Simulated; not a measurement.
**Competing steps**

Reactants: C₂H₈Si (C[SiH2]C) + AsH₃ (brackets give SMILES or just the links). Saddle points were found for several chosen steps; others may exist. Gas-phase electronic energies, without zero-point energy, by CCSD(T) at an estimated basis limit (MP2 extrapolated from triple and quadruple zeta, plus CCSD(T) − MP2 in triple zeta); the program, def2-TZVPP and QZVPP, frozen cores, on PBE0-D4/def2-TZVP structures. Extrapolation: Hartree–Fock as exp(−7.88 √X), correlation as X^−2.97. No counterpoise correction.

(1) Rank the steps by the energy of their saddle points, lowest first, and give each saddle's height above the lowest. (An estimate is asked for; the value comes from the calculation.)
A. four-centre ligand exchange, to C₂H₉AsSi ([CH3][SiH]([CH3])[AsH2]) + H₂ (breaks or loosens As–H, H–Si; forms As–Si, H–H)
B. four-centre ligand exchange, to CH₇AsSi ([CH3][SiH2][AsH2]) + CH₄ (breaks or loosens As–H, C–Si; forms As–Si, C–H)

(2) Does the lowest of these saddles lead to the lowest end structure (the products still in contact)? (Judge from chemistry; the calculation decides.)

No T1 diagnostic of these runs exceeds 0.012. The filled d shells of As are correlated in sets not built for that, so values that involve them are less sure.

For scale, one of the runs: CCSD(T)/def2-TZVPP, 306 basis functions, launched by `dft run in.yaml --threads 8 --pin off --events-out ev --progress --plain --max-ram 19148MiB`. Time: 4.9 min of wall clock on 8 CPU threads of an Arm Neoverse V2; the host was shared. Peak host memory: 10 GiB.

Results:

(1) By the calculation: A (0.000 eV), B (0.194 eV). Heights count from the lowest.

The lowest of these saddles lies at 2.576 eV relative to the separated reactants.

(2) By the calculation: No: the step over a higher saddle ends lower. Relative to the separated reactants, the ends lie at -0.184 (C₂H₉AsSi ([CH3][SiH]([CH3])[AsH2]) + H₂); -0.454 (CH₇AsSi ([CH3][SiH2][AsH2]) + CH₄) eV.
